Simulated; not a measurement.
Hs3+, 105 electrons, occupied as [Rn] 5f14 6d4 7s1. Method: Dirac Kohn-Sham, PBE, spin-unpolarised, spherical densities, finite nucleus; open shells fill j = l - 1/2 first; Fermi nuclear charge, rms radius 5.97 fm (estimated from 0.836 A^(1/3) + 0.57 fm); computed with a radial shooting solver on a logarithmic mesh with Libxc functionals.

Normalised radial functions P(r) = r R(r) (large component), r in bohr:

```
   r/bohr * 6s1/2 (the largest magnitude, 1.2, reaches the edge; | marks zero)
 0.001591                             |  *
 0.001853                             |   *
 0.002157                             |   *
 0.002511                             |   *
 0.002946                             |   *
  0.00343                             |   *
 0.003993                             |   *
 0.004649                             |   *
 0.005455                             |   *
 0.006351                             |  *
 0.007393                             | *
 0.008607                             | *
  0.01002                             |*
  0.01176                             *
  0.01369                           * |
  0.01594                          *  |
  0.01855                         *   |
  0.02177                        *    |
  0.02534                       *     |
   0.0295                       *     |
  0.03435                        *    |
  0.03999                          *  |
  0.04693                             *
  0.05463                             |  *
   0.0636                             |    *
  0.07404                             |       *
  0.08688                             |       *
   0.1011                             |     *
   0.1177                             | *
   0.1371                          *  |
   0.1596                     *       |
   0.1873                  *          |
    0.218                    *        |
   0.2538                         *   |
   0.2955                             |    *
   0.3467                             |            *
   0.4037                             |               *
   0.4699                             |           *
   0.5471                             |  *
   0.6369                    *        |
   0.7474         *                   |
   0.8701   *                         |
    1.013  *                          |
    1.179      *                      |
    1.384            *                |
    1.611                  *          |
    1.875                       *     |
    2.183                          *  |
    2.542                            *|
    2.983                             *
    3.472                             *
    4.042                             *
    4.706                             *
    5.522                             *
    6.429                             *
    7.484                             *
```

6s1/2: eigenvalue -134.47 eV, 5 radial nodes at r = 0.0111, 0.0481, 0.125, 0.272, 0.569 bohr, <r> = 1.03 bohr, 90 % of the charge inside 1.45 bohr.

Timing: the run behind this took 0.28 s of wall time on one thread (processor not recorded).
